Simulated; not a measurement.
Consider the substitution at a C–Ge bond: `B[CH]([SiH3])[GeH3]` + HCl → `BC([SiH3])Cl` + GeH₄.

Calculated with an electronic-structure code (gas phase, PBE0-D4/def2-TZVP geometries, no zero-point term in ΔE). CCSD(T)/CBS adds triple-zeta CCSD(T) − MP2 to the extrapolated MP2 energy (def2 sets, frozen cores). This one scheme is used for every species. Functionals use def2-TZVPP. For Ge outer-core shells are correlated without core-valence functions, which leaves a few kJ/mol of doubt a bond. Scalar relativity is left out up to krypton.

`B[CH]([SiH3])[GeH3]`:

Cartesian coordinates in Å:
```
B 1.220 -0.821 -0.810
C -0.092 -0.052 -0.657
Si 0.024 1.736 -0.122
Ge -0.848 -1.075 0.881
H 2.091 -0.681 0.006
H 1.384 -1.614 -1.692
H -0.797 -0.181 -1.482
H -1.292 2.236 0.366
H 0.445 2.595 -1.261
H 1.018 1.863 0.976
H -0.474 -0.376 2.195
H -0.306 -2.516 0.904
H -2.372 -1.113 0.696
```

HCl:

Cartesian coordinates in Å:
```
Cl -0.095 -0.631 0.033
H 0.095 0.631 -0.033
```

`BC([SiH3])Cl`:

```xyz
10

B    -0.008   -1.041    1.128
C     0.240    0.390    0.650
Si   -0.278    0.421   -1.193
Cl    1.928    0.985    0.703
H     0.880   -1.829    1.245
H    -1.144   -1.377    1.301
H    -0.402    1.137    1.125
H     0.009    1.779   -1.709
H    -1.729    0.125   -1.306
H     0.503   -0.590   -1.945
```

GeH₄:

```xyz
5

Ge    0.000    0.000    0.000
H     1.011    1.095   -0.363
H    -0.352   -0.808   -1.256
H    -1.272    0.646    0.565
H     0.612   -0.933    1.053
```

**Question.** Is it downhill or uphill in electronic energy at CCSD(T)/CBS, and by how much? (An estimate is asked.)

**Answer.** The calculation gave: Uphill: ΔE = +0.86 eV.

**Question.** What do these levels give: r2SCAN, PBE0, HF/def2-TZVPP, SCS-MP2/def2-TZVPP, CCSD/def2-TZVPP, MP2/def2-QZVPP? (An estimate is asked.)

**Answer.** The program gave: r2SCAN 0.74, PBE0 0.74, HF/def2-TZVPP 0.68, SCS-MP2/def2-TZVPP 0.86, CCSD/def2-TZVPP 0.86, MP2/def2-QZVPP 0.92 eV.

Largest T1 diagnostic among the species: 0.012.

The D4 term adds +0.06 eV with B3LYP and +0.04 eV with PBE0; it sums over pairs of atoms, weighted by their polarisabilities, and B3LYP, whose exchange is more repulsive, gets the larger term. From PBE to PBE0 (25 % exact exchange), in def2-TZVPP and without D4, ΔE moves by +0.06 eV.

B3LYP here is the variant with VWN-RPA as its local correlation; programs differ in this.

Wall-clock times of runs on species here (2 to 13 atoms): PBE0-D4/def2-TZVPP single point (4 runs), 0.2 to 7.5 s each on 2 to 4 threads; PBE0-D4/def2-TZVP vibrational analysis (3 runs), 1.5 s to 4.4 min each on 2 threads; CCSD(T)/def2-QZVPP single point (2 runs), 0.95 to 33 s each on 2 threads; PBE0-D4/def2-TZVP relaxation (4 runs), 0.65 to 96 s each on 2 to 4 threads; MP2/def2-QZVPP single point (2 runs), 38 to 49 s each on 2 to 4 threads; CCSD(T)/def2-TZVPP single point (4 runs), 0.25 s to 4.6 min each on 2 to 4 threads. They ran on Arm Neoverse V1 or Intel Xeon Platinum 8259CL (where recorded). Some hosts were shared with other jobs. The program was a development build.
